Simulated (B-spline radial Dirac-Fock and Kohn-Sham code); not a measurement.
## Relativistic shifts of the levels of Ac⁴²⁺

System: the Ac⁴²⁺ ion in the configuration 1s2 2s2 2p6 3s2 3p6 3d10 4s2 4p6 4d10 4f1.

Both columns are ΔSCF binding energies of the configuration average from a B-spline atomic structure program: non-relativistic Hartree-Fock with a point nucleus, and Dirac-Fock with a finite nucleus and the Coulomb interaction alone, averaged over the two j levels with weights 2j+1.

| shell | Hartree-Fock (eV) | Dirac-Fock (eV) | shift (eV) | shift (%) |
| --- | --- | --- | --- | --- |
| 1s | 96144.0 | 109251.5 | +13107.54 | +13.63 |
| 2s | 18187.6 | 21787.3 | +3599.69 | +19.79 |
| 2p | 17609.0 | 18851.0 | +1241.96 | +7.05 |
| 3s | 5900.9 | 6846.5 | +945.58 | +16.02 |
| 3p | 5625.4 | 5995.5 | +370.10 | +6.58 |
| 3d | 5120.0 | 5105.5 | -14.48 | -0.28 |
| 4s | 2606.8 | 2911.7 | +304.91 | +11.70 |
| 4p | 2478.0 | 2602.7 | +124.71 | +5.03 |
| 4d | 2242.8 | 2249.2 | +6.38 | +0.28 |
| 4f | 1968.2 | 1945.8 | -22.39 | -1.14 |

Relativity binds 1s, 2s, 2p, 3s, 3p, 4s, 4p, 4d more strongly, among those listed most of all 2s in relative terms, and 3d, 4f more weakly, because the contracted s and p shells screen the nucleus better.

Values without a named source are computed, but for edge energies of neutral atoms, which are taken from tables.
